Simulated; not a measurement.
Consider the ligand exchange at a B–O bond: `CB(O)C=[Se]` + NH₃ → `CB(N)C=[Se]` + H₂O.

Program: an electronic-structure code. Geometries: PBE0-D4/def2-TZVP. ΔE: electronic, gas phase. CBS: MP2 limit from def2 TZ/QZ plus the TZ coupled-cluster correction, frozen cores. This one scheme is used for every species. Functionals use def2-TZVPP. For Se outer-core shells are correlated without core-valence functions, which leaves a few kJ/mol of doubt a bond. Scalar relativity is left out up to krypton. One conformer a species, not always the lowest.

`CB(O)C=[Se]`:

```xyz
10

C    -0.262   -1.305    0.583
B    -0.205    0.199    0.170
O    -0.978    1.115    0.786
C     0.768    0.697   -0.986
Se    0.854    2.383   -1.472
H    -0.990   -1.505    1.370
H     0.722   -1.642    0.927
H    -0.500   -1.934   -0.282
H    -0.820    1.999    0.414
H     1.412   -0.008   -1.510
```

NH₃:

Cartesian coordinates in Å:
```
N 0.135 -0.244 0.038
H -0.443 -0.008 0.835
H 0.780 0.525 -0.101
H -0.472 -0.272 -0.772
```

`CB(N)C=[Se]`:

```xyz
11

C    -1.156    0.816   -0.049
B     0.064   -0.160    0.061
N    -0.033   -1.382    0.730
C     1.473    0.158   -0.566
Se    1.894    1.637   -1.417
H    -0.903    1.798    0.361
H    -1.410    0.996   -1.098
H    -2.052    0.451    0.461
H    -0.879   -1.698    1.175
H     0.733   -2.029    0.815
H     2.269   -0.585   -0.472
```

H₂O:

```xyz
3

O     0.310    0.233   -0.037
H     0.261   -0.605    0.428
H    -0.571    0.372   -0.392
```

```
             level  ΔE (kJ/mol)
           PBE0-D4         15.0
           ωB97M-V         17.7
               PBE         18.0
            r2SCAN         18.8
     HF/def2-TZVPP         20.6
SCS-MP2/def2-TZVPP         15.9
SCS-MP2/def2-QZVPP         14.2
     MP2/CBS(def2)         11.6
```

**Question.** What does CCSD(T)/CBS give? (Best estimate.)

**Answer.** The calculation gave: +14.2 kJ/mol. The listed levels differ from it by 0.8, 3.5, 3.8, 4.6, 6.4, 1.7, 0.0, -2.6 kJ/mol.

Largest T1 diagnostic among the species: 0.014.

In def2-TZVPP, CCSD(T) changes the Hartree–Fock value by −3.4 kJ/mol (the triples alone add +0.4 kJ/mol) and MP2 changes it by −6.0 kJ/mol. The D4 term adds −3.3 kJ/mol with B3LYP and −1.9 kJ/mol with PBE0; it sums over pairs of atoms, weighted by their polarisabilities, and B3LYP, whose exchange is more repulsive, gets the larger term.

B3LYP here is the variant with VWN-RPA as its local correlation; programs differ in this.

CCSD(T)/CBS has its own doubt, a few kJ/mol and more with outer-core shells, so smaller differences from it don't rank the levels.

Wall-clock times of runs on species here (3 to 11 atoms): B97M-V/def2-TZVPP single point (2 runs), 0.55 to 1.2 s each on 2 threads; PBE0-D4/def2-TZVPP single point (4 runs), 0.2 to 3.4 s each on 2 to 4 threads; CCSD(T)/def2-QZVPP single point (2 runs), 1.4 to 10 s each on 2 threads; wB97M-V/def2-TZVPP single point (4 runs), 0.55 to 13 s each on 2 to 4 threads; MP2/def2-QZVPP single point (2 runs), 25 to 44 s each on 4 threads; CCSD(T)/def2-TZVPP single point (4 runs), 0.3 s to 4.1 min each on 2 to 4 threads. They ran on AMD EPYC 7R13 or Arm Neoverse V2 (where recorded). Some hosts were shared, and the program was a development build.
